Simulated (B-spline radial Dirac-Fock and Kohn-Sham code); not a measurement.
**X-ray scattering factor of Tl²⁺**

System: thallium as Tl²⁺, configuration [Xe] 4f14 5d10 6s1, inside a Watson sphere of charge -2 and radius 2.4 Å (a model of the Madelung potential; inside it an electron's potential energy is raised by 12.0 eV).

Level of theory: Dirac-Fock orbitals of the configuration average with a finite nucleus; an atomic code on a B-spline grid. f₀ is the Fourier transform of the spherical electron density, S the Waller-Hartree incoherent function, and s = sin θ/λ. The electron scattering factor follows from the Mott-Bethe formula f_e = 0.023934 Å⁻¹·(Z − f₀)/s².

```tsv
s (Å⁻¹)	f₀	S	f_e (Å)
0	79.000	0.000	–
0.07	77.465	1.680	17.266
0.08	77.017	2.132	14.896
0.1	75.979	3.116	12.018
0.13	74.126	4.699	9.736
0.16	72.009	6.297	8.406
0.2	68.946	8.354	7.213
0.24	65.776	10.319	6.326
0.3	61.108	13.151	5.290
0.37	56.073	16.343	4.358
0.46	50.444	20.287	3.456
0.56	45.235	24.406	2.730
0.7	39.319	29.464	2.036
0.86	33.803	34.091	1.527
1.06	28.115	38.682	1.127
1.31	22.643	43.498	0.814
1.62	18.200	48.631	0.573
2	15.129	53.930	0.394
2.46	12.735	58.848	0.270
3.04	10.093	63.083	0.184
3.76	7.448	66.594	0.125
4.64	5.606	69.565	0.084
5.73	4.559	72.095	0.056
```

f₀ starts at the number of electrons, 79, and has fallen to half at s ≈ 0.70 Å⁻¹. The sum of ⟨r²⟩ over the electrons is 44.08 bohr². For an ion f_e diverges as s goes to zero, because of the net charge.

Values without a named source are computed, but for edge energies of neutral atoms, which are taken from tables.
